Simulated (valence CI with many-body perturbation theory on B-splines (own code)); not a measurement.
## Cn106+: electric-dipole lines

Method: valence CI with perturbative core correlation (CI+MBPT): four valence electrons over a frozen Dirac-Fock core [He], radial functions for each j: 11 s, 11 p, 10 d, 8 f, 5 g, 2 h, with the one-electron correlation potential Σ1, the two-electron term Σ2, the three-electron term Σ3, Breit, model QED; selected CI, second order for the rest, scaled by the run's own slope (own B-spline code, finite nucleus).

The last digits are not significant, and no measured levels were compared; by estimate large intervals hold to a few tenths of a per cent, small ones and those within an open d or f shell to about a per cent. Among the levels kept, up to 1900 cm⁻¹ of a level comes from second order outside the variational space, and about a tenth of that is noise between levels of different J, which matters for small intervals. The start configuration was taken from a lighter ion of the sequence.

Lines 51 to 100 of 589 in falling wavelength, among levels below 44060 eV, chosen from the strongest by gf and those to the six lowest levels. Wavelengths and rates use the calculated energies. Electric multipoles are in the length gauge, E1 and E2 with the static RPA response of the core. Weak lines are less certain than strong ones. Lines between different terms over intervals too small for the method are left out, as are lines whose strength nearly cancels. The highest levels of a list are the least certain.

Levels are named by their leading jj configuration (3d3/2^4 stands for four electrons in 3d with j = 3/2), which in mixed levels can hold well under half, so a name can repeat and another be missing. Letters in brackets count levels of one name in rising energy.

| λ vac (Å) | Upper | Lower | A (s⁻¹) | S (a.u.) |
| --- | --- | --- | --- | --- |
| 55.45 | (2s^2 2p1/2 4p3/2) J=1 | (2s^2 2p3/2 3s) J=2 | 2.26e+09 | 5.70e-04 |
| 54.09 | (2s 2p1/2 2p3/2 3p1/2) J=2 [b] | (2s 2p1/2 2p3/2 3s) J=1 [a] | 4.46e+09 | 1.74e-03 |
| 53.88 | (2s^2 2p1/2 4p3/2) J=2 | (2s^2 2p3/2 3s) J=2 | 2.52e+09 | 9.73e-04 |
| 51.55 | (2s 2p1/2 2p3/2 3p1/2) J=1 [c] | (2s 2p1/2 2p3/2 3s) J=1 [c] | 4.24e+09 | 8.60e-04 |
| 51.13 | (2s 2p1/2 2p3/2 3p1/2) J=2 [c] | (2s 2p1/2 2p3/2 3s) J=2 [b] | 4.08e+09 | 1.35e-03 |
| 50.28 | (2s 2p1/2 2p3/2 3p1/2) J=1 [c] | (2s 2p1/2 2p3/2 3s) J=2 [c] | 2.05e+10 | 3.86e-03 |
| 47.39 | (2s 2p1/2 2p3/2 3p1/2) J=2 [a] | (2s^2 2p1/2 4p3/2) J=1 | 2.09e+09 | 5.50e-04 |
| 47.33 | (2s^2 2p1/2 3p1/2) J=0 | (2s^2 2p1/2 3s) J=1 | 5.84e+10 | 3.06e-03 |
| 47.22 | (2s 2p1/2 2p3/2 3p1/2) J=2 [b] | (2s 2p1/2 2p3/2 3s) J=3 | 3.11e+10 | 8.09e-03 |
| 46.50 | (2s 2p1/2 2p3/2 3p1/2) J=1 [c] | (2s 2p1/2 2p3/2 3s) J=0 | 7.16e+09 | 1.07e-03 |
| 45.59 | (2s 2p1/2 2p3/2 3p1/2) J=1 [c] | (2s 2p1/2 2p3/2 3s) J=1 [b] | 1.49e+10 | 2.09e-03 |
| 45.49 | (2s 2p1/2^2 4d5/2) J=2 | (2s 2p1/2 2p3/2 3p1/2) J=1 [c] | 3.27e+10 | 7.61e-03 |
| 45.26 | (2s 2p1/2 2p3/2 3p1/2) J=3 | (2s^2 2p1/2 4p3/2) J=2 | 4.69e+09 | 1.50e-03 |
| 42.25 | (2s 2p1/2 2p3/2 3p1/2) J=2 [b] | (2s 2p1/2 2p3/2 3s) J=2 [a] | 5.70e+09 | 1.06e-03 |
| 41.22 | (2s^2 2p1/2 4f5/2) J=2 | (2s^2 2p1/2 4d3/2) J=1 | 2.19e+11 | 3.78e-02 |
| 41.00 | (2s 2p1/2 2p3/2 3p1/2) J=2 [a] | (2s^2 2p3/2 3p1/2) J=1 | 3.53e+09 | 6.00e-04 |
| 40.88 | (2s 2p1/2^2 4f5/2) J=3 | (2s 2p1/2^2 4d3/2) J=2 | 2.51e+11 | 5.92e-02 |
| 40.55 | (2s 2p1/2^2 4f5/2) J=2 | (2s 2p1/2^2 4d3/2) J=2 | 2.62e+10 | 4.31e-03 |
| 40.52 | (2s 2p1/2 2p3/2 3p1/2) J=2 [c] | (2s 2p1/2 2p3/2 3s) J=3 | 2.16e+09 | 3.54e-04 |
| 40.51 | (2s 2p1/2^2 4f5/2) J=2 | (2s 2p1/2^2 4d3/2) J=1 | 2.32e+11 | 3.81e-02 |
| 39.92 | (2s^2 2p1/2 4f5/2) J=3 | (2s^2 2p1/2 4d3/2) J=2 | 2.69e+11 | 5.92e-02 |
| 39.73 | (2s^2 2p1/2 4f5/2) J=2 | (2s^2 2p1/2 4d3/2) J=2 | 2.71e+10 | 4.19e-03 |
| 38.38 | (2s 2p1/2^2 4d5/2) J=3 | (2s 2p1/2^2 4p3/2) J=2 | 4.82e+11 | 9.41e-02 |
| 38.03 | (2s 2p1/2 2p3/2 3s) J=2 [a] | (2s^2 2p3/2 3s) J=2 | 3.64e+09 | 4.94e-04 |
| 37.83 | (2s 2p1/2 2p3/2 3p1/2) J=3 | (2s^2 2p3/2 3p1/2) J=2 | 4.97e+09 | 9.30e-04 |
| 37.63 | (2s^2 2p1/2 4d5/2) J=2 | (2s^2 2p1/2 4p3/2) J=2 | 4.38e+10 | 5.76e-03 |
| 37.56 | (2s^2 2p1/2 4d5/2) J=3 | (2s^2 2p1/2 4p3/2) J=2 | 4.51e+11 | 8.26e-02 |
| 37.28 | (2s 2p1/2^2 4d5/2) J=2 | (2s 2p1/2^2 4p3/2) J=2 | 4.97e+10 | 6.35e-03 |
| 36.90 | (2s^2 2p1/2 4d5/2) J=2 | (2s^2 2p1/2 4p3/2) J=1 | 4.53e+11 | 5.61e-02 |
| 35.88 | (2s 2p1/2^2 4d5/2) J=2 | (2s 2p1/2^2 4p3/2) J=1 | 4.92e+11 | 5.61e-02 |
| 35.34 | (2s 2p1/2^2 4p3/2) J=2 | (2s 2p1/2 2p3/2 3s) J=1 [a] | 3.15e+09 | 3.43e-04 |
| 34.74 | (2s 2p1/2 2p3/2 3s) J=3 | (2s^2 2p3/2 3s) J=2 | 5.29e+09 | 7.67e-04 |
| 32.91 | (2s^2 2p1/2 4d5/2) J=2 | (2s^2 2p3/2 3p1/2) J=1 | 5.95e+10 | 5.23e-03 |
| 32.57 | (2s 2p1/2 2p3/2 3p1/2) J=1 [c] | (2s 2p1/2 2p3/2 3s) J=2 [b] | 7.68e+09 | 3.93e-04 |
| 32.34 | (2s^2 2p1/2 4d5/2) J=2 | (2s^2 2p3/2 3p1/2) J=2 | 1.23e+10 | 1.03e-03 |
| 32.30 | (2s^2 2p1/2 4d5/2) J=3 | (2s^2 2p3/2 3p1/2) J=2 | 1.21e+11 | 1.41e-02 |
| 32.27 | (2s 2p1/2^2 4p3/2) J=2 | (2s 2p1/2 2p3/2 3s) J=3 | 5.60e+09 | 4.64e-04 |
| 32.08 | (2s 2p1/2 2p3/2^2) J=2 [a] | (2s^2 2p3/2^2) J=2 | 3.53e+09 | 2.88e-04 |
| 31.00 | (2p1/2^2 2p3/2 3p1/2) J=2 | (2s 2p1/2 2p3/2 3p1/2) J=1 [c] | 1.12e+10 | 8.23e-04 |
| 30.90 | (2s 2p1/2^2 4d5/2) J=3 | (2s 2p1/2 2p3/2 3p1/2) J=2 [c] | 1.24e+10 | 1.26e-03 |
| 30.80 | (2s 2p1/2 2p3/2 3s) J=2 [b] | (2s^2 2p3/2 3s) J=1 | 5.31e+09 | 3.82e-04 |
| 29.95 | (2s 2p1/2^2 3p1/2) J=1 | (2s^2 2p1/2 3p1/2) J=0 | 1.38e+10 | 5.49e-04 |
| 29.40 | (2s 2p1/2 2p3/2^2) J=3 | (2s^2 2p3/2^2) J=2 | 1.46e+10 | 1.28e-03 |
| 28.39 | (2s 2p1/2 2p3/2 3p1/2) J=2 [b] | (2s^2 2p3/2 3p1/2) J=1 | 9.32e+09 | 5.27e-04 |
| 27.88 | (2s 2p1/2^2 4d5/2) J=3 | (2s 2p1/2 2p3/2 3p1/2) J=2 [b] | 5.70e+10 | 4.27e-03 |
| 27.30 | (2s 2p1/2^2 4d5/2) J=2 | (2s 2p1/2 2p3/2 3p1/2) J=2 [b] | 5.57e+09 | 2.80e-04 |
| 26.48 | (2p1/2 2p3/2^3) J=2 | (2s 2p3/2^3) J=1 | 1.91e+10 | 8.74e-04 |
| 25.81 | (2s 2p1/2^2 4p1/2) J=1 | (2s^2 2p1/2 4p1/2) J=0 | 1.27e+10 | 3.24e-04 |
| 25.72 | (2s 2p1/2 2p3/2 3p1/2) J=1 [b] | (2s^2 2p3/2 3p1/2) J=1 | 1.23e+10 | 3.10e-04 |
| 25.48 | (2s 2p1/2 2p3/2 3p1/2) J=2 [c] | (2s^2 2p3/2 3p1/2) J=2 | 2.14e+10 | 8.72e-04 |

The calculation behind this took 3.1 min on one thread of Arm Neoverse N1. The host was shared, so the time is rough.
